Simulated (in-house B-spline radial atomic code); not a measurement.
Orbital energies and mean radii along the 12-electron series, configuration [Ne] 3s2. The effective charge is n√(-2ε), a non-relativistic measure. Computed with a B-spline radial code for spherical atoms: Dirac-Hartree-Fock, average of the configuration, finite nuclei.

| ion | Z | energy of 2p1/2 (Eh) | mean radius of 2p1/2 (bohr) | energy of 2p3/2 (Eh) | mean radius of 2p3/2 (bohr) | energy of 3s1/2 (Eh) | mean radius of 3s1/2 (bohr) | effective charge of 2p1/2 |
| --- | --- | --- | --- | --- | --- | --- | --- | --- |
| Hg68+ | 80 | -743.21 | 0.056119 | -669.29 | 0.064387 | -311.74 | 0.16535 | 77.108 |
| Tl69+ | 81 | -766.51 | 0.055106 | -688.13 | 0.063495 | -321.42 | 0.16265 | 78.307 |
| Pb70+ | 82 | ? | ? | ? | ? | ? | ? | ? |
| Bi71+ | 83 | ? | ? | ? | ? | ? | ? | ? |
| Po72+ | 84 | -839.43 | 0.052193 | -746.29 | 0.06095 | -351.62 | 0.1549 | 81.948 |
| At73+ | 85 | -864.8 | 0.05126 | -766.22 | 0.060142 | -362.09 | 0.15243 | 83.177 |
| Rn74+ | 86 | -890.7 | 0.050345 | -786.44 | 0.059354 | -372.77 | 0.15002 | 84.413 |
| Fr75+ | 87 | -917.18 | 0.049447 | -806.93 | 0.058584 | -383.66 | 0.14766 | 85.659 |
| Ra76+ | 88 | -944.22 | 0.048566 | -827.7 | 0.057831 | -394.76 | 0.14534 | 86.912 |
| Ac77+ | 89 | ? | ? | ? | ? | ? | ? | ? |
| Th78+ | 90 | -1000.1 | 0.046851 | -870.08 | 0.056378 | -417.64 | 0.14085 | 89.447 |
| Pa79+ | 91 | -1028.96 | 0.046015 | -891.69 | 0.055676 | -429.43 | 0.13867 | 90.729 |
| U80+ | 92 | -1058.46 | 0.045193 | -913.58 | 0.054988 | -441.43 | 0.13654 | 92.02 |
| Np81+ | 93 | -1088.62 | 0.044384 | -935.75 | 0.054316 | -453.7 | 0.13444 | 93.322 |

(1) Fill in the row of Pb70+.

(2) Fill in the row of Bi71+.

(3) Fill in the row of Ac77+.

(4) How does the screening of 2p1/2 change?

Results:

(1) energy of 2p1/2 (Eh): -790.3; mean radius of 2p1/2 (bohr): 0.054115; energy of 2p3/2 (Eh): -707.24; mean radius of 2p3/2 (bohr): 0.062625; energy of 3s1/2 (Eh): -331.29; mean radius of 3s1/2 (bohr): 0.16001; effective charge of 2p1/2: 79.513.

(2) energy of 2p1/2 (Eh): -814.6; mean radius of 2p1/2 (bohr): 0.053144; energy of 2p3/2 (Eh): -726.62; mean radius of 2p3/2 (bohr): 0.061777; energy of 3s1/2 (Eh): -341.36; mean radius of 3s1/2 (bohr): 0.15742; effective charge of 2p1/2: 80.727.

(3) energy of 2p1/2 (Eh): -971.86; mean radius of 2p1/2 (bohr): 0.047701; energy of 2p3/2 (Eh): -848.75; mean radius of 2p3/2 (bohr): 0.057096; energy of 3s1/2 (Eh): -406.09; mean radius of 3s1/2 (bohr): 0.14307; effective charge of 2p1/2: 88.175.

(4) Z less the effective charge goes from 2.89 at Z = 80 to -0.32 at Z = 93; as the effective charge is taken from the energy by the non-relativistic formula, relativistic binding enters this too.

Timing: 14 timed runs behind this needed 0.23 to 0.62 s of wall time each (median 0.41 s), on one thread (processor not recorded).
